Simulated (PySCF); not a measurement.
## How the electrostatic solvation energy scales with the dielectric constant

System: H$_{2}$BFSe, singlet, at a GFN2-xTB geometry. Level: PBE0/6-31G run with PySCF. Sums are taken with unrounded values, so a last digit can differ.

IEF-PCM at a fixed geometry gives E(solvent) - E(gas) = -2.55 kcal/mol in methanol (ε = 32.613). Other solvents: dichloromethane (ε = 8.93), toluene (ε = 2.3741), n-hexane (ε = 1.8819).

**Question.** Estimate the other solvents by scaling with f(ε) = (ε - 1)/(2ε + 1) (Onsager, for a dipole).

**Answer.** f = 0.4774 for methanol; each estimate is -2.55 × f(ε)/0.4774.
| solvent | f(ε) | estimate (kcal/mol) | IEF-PCM run (kcal/mol) |
|---|---|---|---|
| dichloromethane | 0.4205 | -2.25 | -2.21 |
| toluene | 0.2390 | -1.28 | -1.18 |
| n-hexane | 0.1851 | -0.99 | -0.90 |
The scaling leaves out higher multipoles, the cavity's shape and the solute's polarisation. Cavity and dispersion terms are in neither column.
